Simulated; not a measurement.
Reactions of C₂H₇GeN, SMILES `C=[C](N)[GeH3]`.

Isolated molecules relaxed with PBE0-D4/def2-TZVP; ΔE leaves out vibrations. CCSD(T)/CBS is the MP2 limit (def2-TZVPP, def2-QZVPP) plus CCSD(T) − MP2 in def2-TZVPP, frozen cores. This one scheme is used for every species, atoms too. For atomizations the MP2-based limit and the directly extrapolated one differ by several kJ/mol either way, and by 10 to 25 for some Ge, Se and Sn compounds, so smaller differences from it don't rank the levels. Open shells (•) are unrestricted, without spin–orbit coupling. Spin–orbit coupling would lower the free atoms: a little for C; clearly for Ge. Bonds to Ge are less sure, by a few kJ/mol each and by 10 to 20 or more in all where they break to atoms, as the def2 sets lack core-valence functions. Scalar relativity is left out up to krypton. One conformer a species, not always the lowest. Close contacts that the SMILES don't draw, and that count in the energies: S···Al 2.53 Å in `F[SiH]([AlH2])S`.

```json
{"reaction": "`C=[C](N)[GeH3]` + CH₄ → `C=[C](C)[GeH3]` + NH₃", "CCSD(T)/CBS(def2) (kJ/mol)": "-12"}
{"reaction": "`C=[C](N)[GeH3]` → `C1[CH2][GeH2][NH]1`", "CCSD(T)/CBS(def2) (kJ/mol)": "?"}
{"reaction": "`C=[C](N)[GeH3]` + `F[SiH]([AlH2])S` → `F[SiH]([AlH2])[GeH3]` + `C=C(N)S`", "CCSD(T)/CBS(def2) (kJ/mol)": "82"}
{"reaction": "`C=[C](N)[GeH3]` → `C=C[NH][GeH3]`", "CCSD(T)/CBS(def2) (kJ/mol)": "?"}
{"reaction": "`C=[C](N)[GeH3]` → `C[CH2][Ge][NH2]`", "CCSD(T)/CBS(def2) (kJ/mol)": "?"}
{"reaction": "`C=[C](N)[GeH3]` + CH₃OH → `C=C(N)OC` + GeH₄", "CCSD(T)/CBS(def2) (kJ/mol)": "15"}
{"reaction": "`C=[C](N)[GeH3]` → `C=[N][GeH2][CH3]`", "CCSD(T)/CBS(def2) (kJ/mol)": "-36"}
{"reaction": "`C=[C](N)[GeH3]` → `C[N](C)[GeH]`", "CCSD(T)/CBS(def2) (kJ/mol)": "-31"}
{"reaction": "`C=[C](N)[GeH3]` → 2 C• + Ge• + 7 H• + N•", "CCSD(T)/CBS(def2) (kJ/mol)": "3837"}
{"reaction": "`C=[C](N)[GeH3]` → `C[C](=N)[GeH3]`", "CCSD(T)/CBS(def2) (kJ/mol)": "-7"}
```

(1) Fill in the missing values. (An estimate is asked.)

Largest T1 diagnostic: 0.016, for `C[N](C)[GeH]`.

Results:

(1) Computed: `C=[C](N)[GeH3]` → `C1[CH2][GeH2][NH]1`: -20.4 kJ/mol; `C=[C](N)[GeH3]` → `C=C[NH][GeH3]`: -18.1 kJ/mol; `C=[C](N)[GeH3]` → `C[CH2][Ge][NH2]`: -110.3 kJ/mol.

Wall-clock times of runs on species here (4 to 12 atoms): PBE0-D4/def2-TZVPP single point (16 runs), 0.25 to 4.5 s each on 2 to 4 threads; MP2/def2-QZVPP single point (12 runs), 9.5 to 35 s each on 2 to 4 threads; PBE0-D4/def2-TZVP relaxation (16 runs), 0.85 to 67 s each on 2 to 4 threads; CCSD(T)/def2-QZVPP single point (4 runs), 4.8 to 87 s each on 2 threads; CCSD(T)/def2-TZVPP single point (16 runs), 0.55 s to 4.1 min each on 2 to 4 threads; PBE0-D4/def2-TZVP vibrational analysis (14 runs), 1.7 s to 3.6 min each on 2 to 4 threads. They ran on various AMD EPYC, Arm Neoverse and Intel Xeon processors (where recorded). Some hosts were shared, so the times are rough. The program was a development build.
